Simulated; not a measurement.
Cost and result for the atomization energy of `C[C](C)(C)[Ge]([F])([F])[C](C)(C)C` (29 atoms, 28 bonds).

```xyz
29

C    -0.297    2.135   -0.928
C    -0.688    0.748   -1.429
C    -2.075    0.789   -2.065
C     0.335    0.237   -2.439
Ge   -0.780   -0.504    0.084
F    -1.141   -2.065   -0.613
F    -2.231   -0.117    0.976
C     0.618   -0.793    1.437
C     0.197   -2.002    2.268
C     1.953   -1.065    0.750
C     0.716    0.443    2.326
H    -0.304    2.843   -1.765
H    -0.994    2.510   -0.174
H     0.709    2.149   -0.499
H    -2.061    1.471   -2.923
H    -2.382   -0.196   -2.426
H    -2.832    1.143   -1.364
H     1.348    0.215   -2.029
H     0.350    0.900   -3.312
H     0.089   -0.768   -2.790
H     0.949   -2.189    3.044
H    -0.762   -1.836    2.765
H     0.110   -2.904    1.658
H     1.900   -1.925    0.078
H     2.716   -1.283    1.505
H     2.302   -0.203    0.175
H    -0.239    0.672    2.805
H     1.453    0.266    3.117
H     1.038    1.328    1.771
```

The species carries charge 0 and has multiplicity 1. Correlated methods include outer-core shells of Ge, which these sets cover unevenly. Scalar relativity is left out up to krypton. The structure was optimised at the PBE0-D4/def2-TZVP level. Program: an electronic-structure code. All runs use 11 threads of an AMD EPYC 7R13 on a shared host and a whole NVIDIA H100 80 GB. Times are those of one run each, without the atoms' runs, and a repeat can differ threefold. Electronic energies, without spin–orbit coupling; frozen cores. CCSD(T)/CBS adds CCSD(T) − MP2 in def2-TZVPP to the MP2 limit, and its time is that of the two runs behind it. T1 = 0.011. With those shells the extrapolation isn't a true limit. B3LYP takes the VWN-RPA correlation (the form of Gaussian; ORCA's B3LYP/G). HSE06 is the plane-wave form, built on full-range PBE exchange.

CCSD(T)/CBS is a level of theory with its own doubt, some kJ/mol a heavy atom from the limit and from the frozen cores, so smaller differences don't rank the functionals.

```tsv
level	functions	wall time	atomization (kJ/mol)	difference from CCSD(T)/CBS	per bond
BHLYP-D4/def2-TZVPP	610	3.2 s	11247.3	-300.2	-10.7
BLYP-D4/def2-TZVPP	610	3.4 s	11453.3	-94.2	-3.4
HSE06-D4/def2-TZVPP	610	3.7 s	11583.7	36.2	1.3
B3LYP-D4/def2-TZVPP (with forces)	610	4.3 s	11507.6	-39.9	-1.4
r2SCAN-D4/def2-TZVPP (with forces)	610	4.9 s	11557.7	10.2	0.4
B2PLYP/def2-TZVPP	610	6 s	11400.4	-147.1	-5.3
PBE-QIDH/def2-TZVPP	610	6.5 s	11515.4	-32.1	-1.1
CAM-B3LYP-D4/def2-TZVPP	610	7 s	11570.6	23.1	0.8
ωB97M-V/def2-TZVPP (with forces)	610	7.5 s	11543.2	-4.3	-0.2
CCSD(T)/def2-SVP	262	8 s	11080.7	-466.8	-16.7
MP2/def2-QZVPP	1199	11 s	11604.1	56.6	2.0
CCSD(T)/def2-TZVPP	610	99 s	11312.2	-235.3	-8.4
CCSD(T)/CBS(def2)	–	110 s	11547.5	0.0	0.0
```

From PBE to PBE0 (25 % exact exchange), in def2-TZVPP and without D4, the atomization energy moves by −133.3 kJ/mol: exact exchange takes away binding that semilocal exchange gives to molecules. Leaving LDA and LC-ωPBE aside and taking each functional with its dispersion term where it has one, the values, not all of them listed here, spread over 475.9 kJ/mol, from BHLYP-D4 to PBE-D4. LDA lies +1454.1 kJ/mol from PBE without D4, its usual overbinding. The D4 term adds +127.7 kJ/mol with B3LYP and +69.9 kJ/mol with PBE0; it sums over pairs of atoms, weighted by their polarisabilities, and B3LYP, whose exchange is more repulsive, gets the larger term.

For some Ge, Se and Sn compounds the MP2-based and the directly extrapolated limit differ by 10 to 25 kJ/mol.
